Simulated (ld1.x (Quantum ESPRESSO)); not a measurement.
# Pseudopotential generation for krypton (Kr): PAW, PBEsol, scalar-relativistic.

ld1.x (Quantum ESPRESSO) 7.5 was run on this input:

```
&input
   title='Kr', zed=36., rel=1, dft='PBESOL', iswitch=3,
   config='[Ar] 3d10 4s2 4p6',
   nld=3, rlderiv=1.65, eminld=-8.0, emaxld=5.0, deld=0.04
 /
 &inputp
   pseudotype=3, lpaw=.true., tm=.true., lloc=-1, rcloc=1.30,
   nlcc=.false.,
   which_augfun='BESSEL', rmatch_augfun=0.40,
   file_pseudopw='Kr.UPF', file_wfcaegen='ae.wfc', file_wfcncgen='nc.wfc', file_beta='beta', file_chi='chi', file_wfcusgen='us.wfc'
 /
6
4S  1  0   2.00   0.00  1.15  1.50  0.0
4S  1  0   0.00  -0.30  1.15  1.50  0.0
4P  2  1   6.00   0.00  1.40  1.50  0.0
4P  2  1   0.00   1.55  1.40  1.50  0.0
3D  3  2  10.00   0.00  0.45  0.55  0.0
3D  3  2   0.00  -5.55  0.45  0.55  0.0
 &test
   configts(1)='3d10 4s2 4p6'
 /
```

Command:

```bash
ld1.x < Kr.in > Kr.out
```

Resulting log (shortened: banner, matrices, multipoles, cross overlaps and the repeated all-electron block are left out):

```
[... start of the log left out ...]
     s(2P/2P) =  1.000000  <r> =   0.1602  <r2> =    0.0314  r(max) =   0.1229
     s(3S/3S) =  1.000000  <r> =   0.5308  <r2> =    0.3239  r(max) =   0.4684
     s(3P/3P) =  1.000000  <r> =   0.5409  <r2> =    0.3424  r(max) =   0.4625
     s(3D/3D) =  1.000000  <r> =   0.5560  <r2> =    0.3812  r(max) =   0.4133
     s(4S/4S) =  1.000000  <r> =   1.5715  <r2> =    2.8333  r(max) =   1.3384
     s(4P/4P) =  1.000000  <r> =   1.9433  <r2> =    4.4486  r(max) =   1.5550

     ------------------------ End of All-electron run ------------------------

     --------------------- Generating PAW atomic setup --------------------

      Generating local potential from pseudized AE potential:
      Matching radius rcloc =   1.3000

      Local pseudo, rcloc= 1.305 Estimated cut-off energy=    14.51 Ry

      Computing core charge for PAW:

       r > 0.24 : true rho core
       r < 0.24 : rho core = a sin(br)/r    a= 137.76  b=  10.24

      Integrated core pseudo-charge :  12.08
      Wfc-us  4S rcutus= 1.517  Estimated cut-off energy=    20.25 Ry
      Wfc-us  4S rcutus= 1.517  Estimated cut-off energy=    22.99 Ry
      Wfc-us  4P rcutus= 1.517  Estimated cut-off energy=    32.38 Ry
      Wfc-us  4P rcutus= 1.517  Estimated cut-off energy=    36.53 Ry
      Wfc-us  3D rcutus= 0.544  Estimated cut-off energy=   383.01 Ry
      Wfc-us  3D rcutus= 0.544  Estimated cut-off energy=   384.32 Ry
      l=   2 integral=    0.000006947 r(ikk)     1.389551539

 %%%%%%%%%%%%%%%%%%%%%%%%%%%%%%%%%%%%%%%%%%%%%%%%%%%%%%%%%%%%%%%%%%%%%%%%%%%%%%
     Error in routine compute_chi (1):
     chi too large beyond r_c
 %%%%%%%%%%%%%%%%%%%%%%%%%%%%%%%%%%%%%%%%%%%%%%%%%%%%%%%%%%%%%%%%%%%%%%%%%%%%%%

     stopping ...
```

The run stopped because the function χ = (ε − T − V_loc)φ does not vanish beyond the cutoff radius.

The run took about 0.1 s on one core of a shared server CPU.
